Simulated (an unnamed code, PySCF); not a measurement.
This triplet is an excited state, 2.06 eV above the relaxed singlet at the level frozen-core CCSD(T)/cc-pVTZ // B3LYP-D3(BJ)/def2-TZVP (unnamed code).

B3LYP has the VWN-RPA correlation part, as in Gaussian. 

Method: PySCF with B3LYP-D3(BJ)/def2-TZVP.

```python
import json, numpy as np
from pyscf import gto, dft
from fastk import lowrank_exchange
atoms = """
N     -2.050968    -0.316045     0.123387
C     -0.983089     0.070516    -0.111236
Ge     0.718809     0.819946    -0.481085
Cl     2.315244    -0.574417    -0.892107
"""
def scf(charge, spin, dm0=None):
    mol = gto.M(atom=atoms, basis='def2-tzvp', ecp={}, charge=charge, spin=spin, verbose=4, max_memory=1680)
    mf = dft.KS(mol, xc='b3lyp').density_fit(auxbasis="def2-universal-jkfit")
    mf.disp = 'd3bj'
    mf.grids.level = 3
    mf.conv_tol = 1e-8
    mf.max_cycle = 60
    mf.kernel(dm0)
    if not mf.converged:
        mf = mf.newton().run(mf.mo_coeff, mf.mo_occ).undo_soscf()
    return mf
mf = scf(0, 2)
lowrank_exchange(mf)  # same exchange matrices as the stock routine, built faster for response steps
mo, _, stable, _ = mf.stability(return_status=True)
if not stable:
    mf.kernel(mf.make_rdm1(mo, mf.mo_occ))
e, occ = np.ravel(mf.mo_energy), np.ravel(mf.mo_occ)
ev = 27.211386245988
occupied, empty = np.sort(e[occ > 0]) * ev, np.sort(e[occ == 0]) * ev
print("highest occupied levels (eV):", np.round(occupied[-6:], 3))
print("lowest empty levels (eV):", np.round(empty[:6], 3))
res = dict(converged=bool(mf.converged), energy=mf.e_tot, dispersion=float(mf.get_dispersion()) if mf.do_disp() else 0.0, nlc=bool(mf.do_nlc()), nao=mf.mol.nao, cycles=mf.cycles,
           occupied=occupied[-8:].tolist(), empty=empty[:8].tolist(), dipole=mf.dip_moment().tolist(), s2=float(mf.spin_square()[0]),
           mulliken=mf.mulliken_pop(verbose=3)[1].tolist(), meta_lowdin=mf.mulliken_meta(verbose=3)[1].tolist())
res["spin_pop"] = mf.mulliken_spin_pop(verbose=3)[1].tolist()
json.dump(res, open("result.json", "w"))
```

Output (fastk is a local helper that only speeds up exchange builds; the second block of atomic charges is the meta-Löwdin one):

```
nuclear repulsion = 274.561109955875
number of shells = 51
number of NR pGTOs = 255
number of NR cGTOs = 147
basis = def2-tzvp
ecp = {}

******** <class 'pyscf.df.df_jk.DFUKS'> ********
method = DFUKS
initial guess = minao
damping factor = 0
level_shift factor = 0
DIIS = <class 'pyscf.scf.diis.CDIIS'>
diis_start_cycle = 1
diis_space = 8
diis_damp = 0
SCF conv_tol = 1e-08
SCF conv_tol_grad = None
SCF max_cycles = 60
direct_scf = False
number electrons alpha = 32  beta = 30
XC library pyscf.dft.libxc version 7.1.2
    S. Lehtola, C. Steigemann, M. J. T. Oliveira, and M. A. L. Marques,  SoftwareX 7, 1–5 (2018)
XC functionals = b3lyp
    P. J. Stephens, F. J. Devlin, C. F. Chabalowski, and M. J. Frisch,  J. Phys. Chem. 98, 11623 (1994)
radial grids:
    Treutler-Ahlrichs [JCP 102, 346 (1995); DOI:10.1063/1.469408] (M4) radial grids

becke partition: Becke, JCP 88, 2547 (1988); DOI:10.1063/1.454033
grids dens level: 3
symmetrized grids: False
small_rho_cutoff = 0
tot grids = 67544
******** <class 'pyscf.df.df.DF'> ********
auxbasis = def2-universal-jkfit
Calc dispersion correction with DFTD3.
Parameters: xc=b3lyp, version=d3bj, atm=False
init E= -2629.86490531604
  alpha nocc = 32  HOMO = -0.1386506256644  LUMO = -0.0856261253702755
  beta  nocc = 30  HOMO = -0.377320739949983  LUMO = -0.244613890524104

WARN: HOMO -0.1386506256644 >= LUMO -0.244613890524104

cycle= 1 E= -2629.97630611178  delta_E= -0.111  |g|= 0.64  |ddm|= 1.61
  alpha nocc = 32  HOMO = -0.236388164515568  LUMO = -0.082689114729952
  beta  nocc = 30  HOMO = -0.276214698571058  LUMO = -0.221262591860452
  HOMO = -0.236388164516  LUMO = -0.22126259186  gap/eV = 0.41159
cycle= 2 E= -2628.74979221683  delta_E= 1.23  |g|= 1.58  |ddm|= 1.57
  alpha nocc = 32  HOMO = -0.205026374627614  LUMO = -0.0685093964224173
  beta  nocc = 30  HOMO = -0.324320685522489  LUMO = -0.218085463760463

WARN: HOMO -0.205026374627614 >= LUMO -0.218085463760463

cycle= 3 E= -2629.99865793317  delta_E= -1.25  |g|= 0.506  |ddm|=  1.4
  alpha nocc = 32  HOMO = -0.205865187958636  LUMO = -0.0606606654508113
  beta  nocc = 30  HOMO = -0.357188900888195  LUMO = -0.224234431165144

WARN: HOMO -0.205865187958636 >= LUMO -0.224234431165144

cycle= 4 E= -2630.10840381893  delta_E= -0.11  |g|= 0.0685  |ddm|= 0.275
  alpha nocc = 32  HOMO = -0.219163446671175  LUMO = -0.0585683910185963
  beta  nocc = 30  HOMO = -0.352061498872804  LUMO = -0.226943643837188

WARN: HOMO -0.219163446671175 >= LUMO -0.226943643837188

cycle= 5 E= -2630.11111161543  delta_E= -0.00271  |g|= 0.0536  |ddm|= 0.151
  alpha nocc = 32  HOMO = -0.217670922948116  LUMO = -0.0611254639762819
  beta  nocc = 30  HOMO = -0.361114817272008  LUMO = -0.221645189739228

WARN: HOMO -0.217670922948116 >= LUMO -0.221645189739228

cycle= 6 E= -2630.11285811541  delta_E= -0.00175  |g|= 0.0137  |ddm|= 0.0605
  alpha nocc = 32  HOMO = -0.216281224832677  LUMO = -0.0596126085796698
  beta  nocc = 30  HOMO = -0.360947052838323  LUMO = -0.218545889072296

WARN: HOMO -0.216281224832677 >= LUMO -0.218545889072296

cycle= 7 E= -2630.11295327234  delta_E= -9.52e-05  |g|= 0.00632  |ddm|= 0.0172
  alpha nocc = 32  HOMO = -0.216834318713438  LUMO = -0.0598540315744174
  beta  nocc = 30  HOMO = -0.360159221013172  LUMO = -0.218461096757991

WARN: HOMO -0.216834318713438 >= LUMO -0.218461096757991

cycle= 8 E= -2630.11297877869  delta_E= -2.55e-05  |g|= 0.0028  |ddm|= 0.0101
  alpha nocc = 32  HOMO = -0.217090080206404  LUMO = -0.0599171962308986
  beta  nocc = 30  HOMO = -0.360506402496217  LUMO = -0.218675238700719

WARN: HOMO -0.217090080206404 >= LUMO -0.218675238700719

cycle= 9 E= -2630.1129843825  delta_E= -5.6e-06  |g|= 0.00051  |ddm|= 0.00361
  alpha nocc = 32  HOMO = -0.217052226011774  LUMO = -0.0598413267244169
  beta  nocc = 30  HOMO = -0.36050684047269  LUMO = -0.218601451012212

WARN: HOMO -0.217052226011774 >= LUMO -0.218601451012212

cycle= 10 E= -2630.11298466556  delta_E= -2.83e-07  |g|= 0.000164  |ddm|= 0.000961
  alpha nocc = 32  HOMO = -0.217064722220677  LUMO = -0.0598411946653314
  beta  nocc = 30  HOMO = -0.360501442114988  LUMO = -0.218617789371628

WARN: HOMO -0.217064722220677 >= LUMO -0.218617789371628

cycle= 11 E= -2630.11298471335  delta_E= -4.78e-08  |g|= 6.71e-05  |ddm|= 0.000341
  alpha nocc = 32  HOMO = -0.217069096159598  LUMO = -0.0598383324500347
  beta  nocc = 30  HOMO = -0.360501699598485  LUMO = -0.21862120543112

WARN: HOMO -0.217069096159598 >= LUMO -0.21862120543112

cycle= 12 E= -2630.11298472511  delta_E= -1.18e-08  |g|= 4.36e-05  |ddm|= 0.000145
  alpha nocc = 32  HOMO = -0.217069183356109  LUMO = -0.0598359872103629
  beta  nocc = 30  HOMO = -0.360500315847735  LUMO = -0.218622751128272

WARN: HOMO -0.217069183356109 >= LUMO -0.218622751128272

cycle= 13 E= -2630.11298472958  delta_E= -4.46e-09  |g|= 1.72e-05  |ddm|= 9.85e-05
  alpha nocc = 32  HOMO = -0.217068308513831  LUMO = -0.0598347085165116
  beta  nocc = 30  HOMO = -0.360499607542745  LUMO = -0.218620921236813

WARN: HOMO -0.217068308513831 >= LUMO -0.218620921236813

Extra cycle  E= -2630.11298473018  delta_E= -5.99e-10  |g|= 1.41e-05  |ddm|= 2.79e-05
converged SCF energy = -2630.11298473018  <S^2> = 2.0052622  2S+1 = 3.0035061
uhf_internal: lowest eigs of H = [0.17556359 0.18320372 0.18635771]
<class 'pyscf.df.df_jk.DFUKS'> wavefunction is stable in the internal stability analysis
highest occupied levels (eV): [-10.151  -9.983  -9.815  -9.81   -8.758  -5.907]
lowest empty levels (eV): [-5.949 -3.173 -2.077 -1.628  0.191  0.216]
Calc dispersion correction with DFTD3.
Parameters: xc=b3lyp, version=d3bj, atm=False
Dipole moment(X, Y, Z, Debye):  2.46658,  1.88324, -0.51167
 ** Mulliken atomic charges   ( Nelec_alpha | Nelec_beta ) **
charge of  0N =     -0.02007  (     3.61259      3.40748 )
charge of  1C =     -0.11329  (     3.07591      3.03738 )
charge of  2Ge =      0.31490  (    16.59541     15.08969 )
charge of  3Cl =     -0.18154  (     8.71609      8.46545 )
 ** Mulliken pop alpha/beta on meta-lowdin orthogonal AOs **
 ** Mulliken atomic charges   ( Nelec_alpha | Nelec_beta ) **
charge of  0N =     -0.15858  (     3.68151      3.47707 )
charge of  1C =     -0.09824  (     3.06920      3.02904 )
charge of  2Ge =      0.42533  (    16.53819     15.03648 )
charge of  3Cl =     -0.16852  (     8.71111      8.45741 )
 ** Mulliken Spin Density (per atom)  **
spin density of  0 N =      0.20512
spin density of  1 C =      0.03852
spin density of  2 Ge =      1.50573
spin density of  3 Cl =      0.25063
```

Cost: very roughly 110 core-seconds.
